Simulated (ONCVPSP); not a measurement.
## Pseudopotential generation for gallium (Ga): ONCV, PBE, scalar-relativistic.

Ga, optimised norm-conserving Vanderbilt (ONCV), made with ONCVPSP 4.0.1 (PBE, scalar-relativistic). Core [Ar], reference 3d10 4s2 4p1. Waves: 4s: rc 1.50 bohr, ncon 3, nbas 7, qcut 4.6 1/bohr, 2 projectors, debl 3.3 Ha; 4p: rc 2.80 bohr, ncon 4, nbas 9, qcut 3.1 1/bohr, 2 projectors, debl 1.2 Ha; 3d: rc 0.90 bohr, ncon 4, nbas 8, qcut 18.1 1/bohr, 2 projectors, debl 3.8 Ha. Local part: polynomial inside 0.85 bohr (lpopt 5, dvloc0 6 Ha). Core correction: Teter function, fcfact 5.5, rcfact 1.45.

All-electron outer shells of the reference configuration (PBE, scalar-relativistic, ld1.x):

```csv
shell,level (eV),outermost node (bohr),outermost maximum (bohr)
3s,-148.13,0.27,0.56
3p,-98.86,0.24,0.56
3d,-19.15,–,0.53
4s,-8.95,0.81,1.90
4p,-2.58,0.87,2.53
```

Question: Does the generator finish with these settings?

Answer: Yes, a potential is produced and its reference levels are reproduced.

Question: Estimate the cutoffs (Ha) at which the residual kinetic energy of the hardest occupied pseudo-wave falls to 1 and 0.1 mHa per electron.

Answer: 125 Ha and 140 Ha.

Question: Does the potential have ghost states?

Answer: No bound ghost flagged; GHOST(+) flagged for s at 8.1 eV, p at 84.7 eV.

Question: Which valence shell sets the plane-wave cutoff?

Answer: 3d: 125 Ha for 1 mHa per electron, against 8 Ha for 4s.

Its largest configuration-test error is -286 meV (3d9 4s2 4p2). 2 of 4 tests not solved or not reliable.

The ONCVPSP run behind this needed 3.9 s of wall time on one thread (processor not recorded).
